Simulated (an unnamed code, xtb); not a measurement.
**Two structures of CH6O4Ti**

Structure X is a singlet given by its coordinates and structure Y is a singlet given by its coordinates. Both are isolated molecules in the gas phase, relaxed with PBE0-D4/def2-SVP.

X (Å):

| atom | x (Å) | y (Å) | z (Å) |
| --- | --- | --- | --- |
| C | -0.1788 | -1.4249 | 1.6405 |
| O | 0.0701 | -0.8644 | 0.3996 |
| O | 1.9465 | 0.7403 | -1.0892 |
| O | -0.7646 | 0.2769 | -2.1546 |
| O | -0.3979 | 2.0074 | 0.1210 |
| Ti | 0.2117 | 0.5272 | -0.6779 |
| H | 0.7467 | -1.8472 | 2.0697 |
| H | -0.9158 | -2.2434 | 1.5558 |
| H | -0.5772 | -0.6770 | 2.3496 |
| H | 2.3345 | 1.4448 | -1.6161 |
| H | -1.2002 | -0.5037 | -2.5064 |
| H | -1.1981 | 2.5088 | -0.0580 |

Close contacts (Å): C1–O2 1.38, C1–Ti6 3.06, O2–Ti6 1.77, O3–Ti6 1.80, O4–Ti6 1.79, O5–Ti6 1.79, C1–H7 1.10, C1–H8 1.10, C1–H9 1.10, O3–H10 0.96, O4–H11 0.96, O5–H12 0.96, Ti6–H10 2.50, Ti6–H11 2.53, Ti6–H12 2.51.

Y (Å):

```xyz
12

C     1.7780    0.9701   -0.8813
O     0.5176    0.6565   -0.4009
O    -2.0048    1.6280    0.7179
O    -1.5784    1.5812   -2.1644
O    -1.8833   -0.9371   -0.7140
Ti   -1.2364    0.7320   -0.6249
H     1.7200    1.5590   -1.8149
H     2.3562    0.0519   -1.0874
H     2.3416    1.5627   -0.1387
H    -1.6314    1.9567    1.5400
H    -1.8043    1.1983   -3.0167
H    -2.6727   -1.2860   -0.2903
```

Close contacts (Å): C1–O2 1.38, C1–Ti6 3.03, O2–Ti6 1.77, O3–Ti6 1.79, O4–Ti6 1.79, O5–Ti6 1.79, C1–H7 1.11, C1–H8 1.10, C1–H9 1.10, O3–H10 0.96, O4–H11 0.96, O5–H12 0.96, Ti6–H10 2.52, Ti6–H11 2.50, Ti6–H12 2.50.

Question: Estimate E(Y) − E(X) at the level CCSD(T)/def2-SVP + ΔMP2/def2-TZVPP.

Answer: CCSD(T)/def2-SVP + ΔMP2/def2-TZVPP gives E(Y) − E(X) = −0.23 kcal/mol, slightly favouring structure Y, which is too small a margin to settle the true order.

The same difference at several levels:

| level | geometry | E(Y) − E(X) (kcal/mol) | departure from the last row (kcal/mol) | job, with rough time for the two |
| --- | --- | --- | --- | --- |
| PBE0-D4/def2-SVP | PBE0-D4/def2-SVP | −0.32 | −0.08 | optimisation, 2.8 min |
| HF/def2-SVP | PBE0-D4/def2-SVP | +0.23 | +0.46 | part of the CCSD(T) run |
| MP2/def2-SVP | PBE0-D4/def2-SVP | −0.09 | +0.14 | part of the CCSD(T) run |
| CCSD(T)/def2-SVP | PBE0-D4/def2-SVP | −0.12 | +0.11 | single point |
| CCSD(T)/def2-SVP + ΔMP2/def2-TZVPP | PBE0-D4/def2-SVP | −0.23 |  | single point, 2.6 min |

The largest departure from CCSD(T)/def2-SVP + ΔMP2/def2-TZVPP is that of HF/def2-SVP, 0.46 kcal/mol. Levels run at GFN2-xTB geometries aren't shown. The last row adds to CCSD(T) the change of the MP2 difference between the two basis sets, here −0.11 kcal/mol.

With thermal terms from frequencies at re-optimised GFN2-xTB minima (ideal gas, soft modes damped towards free rotors, one conformer each, 298.15 K, 1 atm): on the last row, ΔE + ΔZPE = −0.24, ΔH = −0.23, ΔG = −0.29 kcal/mol.

The T1 diagnostic of structures X and Y is large, so the coupled-cluster value is less sure. The correlated steps freeze 10 core orbitals. Codes used: unnamed code, xtb 6.7.1; the last row on 2 threads of Arm Neoverse V1 on a shared host.
